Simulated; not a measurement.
Nudged elastic band run: CH6BFSi

The input (input.yaml):

```yaml
crystal:
  periodic: [false, false, false]
  atoms:
    - { symbol: C, position_ang: [-0.196144, 1.072522, -1.186825] }
    - { symbol: B, position_ang: [0.44243, -0.199375, -0.523914] }
    - { symbol: F, position_ang: [1.358045, -0.91452, -1.228476] }
    - { symbol: Si, position_ang: [-0.007771, -0.903994, 1.359718] }
    - { symbol: H, position_ang: [-0.033965, 1.96455, -0.540722] }
    - { symbol: H, position_ang: [0.1846, 1.289701, -2.206013] }
    - { symbol: H, position_ang: [-1.302744, 0.954573, -1.233749] }
    - { symbol: H, position_ang: [-0.601159, -2.289707, 1.273472] }
    - { symbol: H, position_ang: [-0.995691, -0.021575, 2.079971] }
    - { symbol: H, position_ang: [1.2356, -1.003375, 2.209638] }
basis:
  gaussian: { orbitals: cc-pVDZ }
hamiltonian:
  xc: blyp
neb:
  order_check: false
  images: 4
  f_tol: 0.05
  max_iterations: 60
  initial_path: idpp
  climbing: false
  final_atoms:
    - { symbol: C, position_ang: [0.0941477, 1.15309958, -1.12600689] }
    - { symbol: B, position_ang: [-0.00623094, -0.33081243, -0.6224606] }
    - { symbol: F, position_ang: [-0.09292955, -1.32798013, -1.54238787] }
    - { symbol: Si, position_ang: [-0.04483911, -0.91867248, 1.3525344] }
    - { symbol: H, position_ang: [0.90176887, 1.70791676, -0.60095814] }
    - { symbol: H, position_ang: [0.23040401, 1.25081103, -2.22248385] }
    - { symbol: H, position_ang: [-0.84505408, 1.68535206, -0.8444753] }
    - { symbol: H, position_ang: [1.13635104, -1.80873306, 1.656642] }
    - { symbol: H, position_ang: [-1.2923917, -1.71410418, 1.65100901] }
    - { symbol: H, position_ang: [0.00197475, 0.25192285, 2.30168723] }
```

Command:

```bash
$ dft run input.yaml --threads 1 --pin off --max-ram 2048MiB --backend cpu --events-out ev --progress --plain --runs-dir out
```

Output, in part (warnings, iteration lines, the closing report on the highest movable image, with atoms numbered from 0):

```
NEB end point (image 0): max|allowed force component| = 1.490e-2 eV/Å (the criterion of neb.relax_end_points is 1.000e-2)
NEB end point (image 5): max|allowed force component| = 1.636e-2 eV/Å (the criterion of neb.relax_end_points is 1.000e-2)
NEB iter   1: max|band force component| = 6.474e-1 eV/Å  barrier→ = 0.0644 eV  barrier← = 0.0641 eV  Δτ_max = 0.1203 Å  (155 SCF iters)
NEB iter   2: max|band force component| = 1.573e-1 eV/Å  barrier→ = 0.0160 eV  barrier← = 0.0157 eV  Δτ_max = 0.0376 Å  (113 SCF iters)
NEB iter   3: max|band force component| = 1.880e-1 eV/Å  barrier→ = 0.0089 eV  barrier← = 0.0087 eV  Δτ_max = 0.0188 Å  (113 SCF iters)
NEB iter   4: max|band force component| = 4.604e-2 eV/Å  barrier→ = 0.0062 eV  barrier← = 0.0059 eV  Δτ_max = 0.0000 Å  (227 SCF iters)
Total energy: -12405.08030782 eV, -455.8782928470 hartree
Atom 0 at     0.319085     1.197990    -1.029068 Å, force     0.008676     0.016507     0.011633 eV/Å
Atom 1 at     0.114940    -0.307867    -0.630421 Å, force    -0.003935    -0.046026    -0.016320 eV/Å
Atom 2 at     0.189309    -1.250519    -1.607352 Å, force    -0.001287     0.029875     0.012480 eV/Å
Atom 3 at    -0.304482    -0.993736     1.269777 Å, force     0.015552    -0.005559    -0.017486 eV/Å
Atom 4 at     1.063967     1.694436    -0.369068 Å, force    -0.002097    -0.007478     0.003976 eV/Å
Atom 5 at     0.620550     1.338108    -2.087223 Å, force    -0.001139     0.010597    -0.007084 eV/Å
Atom 6 at    -0.631255     1.756134    -0.860666 Å, force    -0.003563    -0.005283     0.003265 eV/Å
Atom 7 at    -0.171263    -2.491630     1.359095 Å, force    -0.008987    -0.001888     0.029219 eV/Å
Atom 8 at    -1.718461    -0.624932     1.654129 Å, force    -0.004976     0.001675    -0.006346 eV/Å
Atom 9 at     0.600812    -0.369183     2.303899 Å, force     0.001755     0.007580    -0.013336 eV/Å
Dipole moment:     0.029078     0.270314    -0.042097 e Å
```

It converged. The top lies less than 8 meV above the higher end, about what the thresholds resolve: that end is a shoulder or a very shallow well. No image climbed, so the highest image needn't sit at the top of the path.

Final band (atoms are numbered from 1 in the order of the input):

```json
{"image": "0", "path coordinate (Å)": "0.00", "energy (kcal/mol)": "0.0", "dihedral F3–B2–Si4–H9 (°)": "178"}
{"image": "1", "path coordinate (Å)": "0.80", "energy (kcal/mol)": "0.0", "dihedral F3–B2–Si4–H9 (°)": "-160"}
{"image": "2", "path coordinate (Å)": "1.60", "energy (kcal/mol)": "0.1", "dihedral F3–B2–Si4–H9 (°)": "-134"}
{"image": "3", "path coordinate (Å)": "2.41", "energy (kcal/mol)": "0.1", "dihedral F3–B2–Si4–H9 (°)": "-107"}
{"image": "4", "path coordinate (Å)": "3.21", "energy (kcal/mol)": "0.1", "dihedral F3–B2–Si4–H9 (°)": "-81"}
{"image": "5", "path coordinate (Å)": "4.01", "energy (kcal/mol)": "0.0", "dihedral F3–B2–Si4–H9 (°)": "-57"}
```

Run time: 90 s on 1 thread of Arm Neoverse N1, with other jobs on the host, peak memory 0.13 GiB.
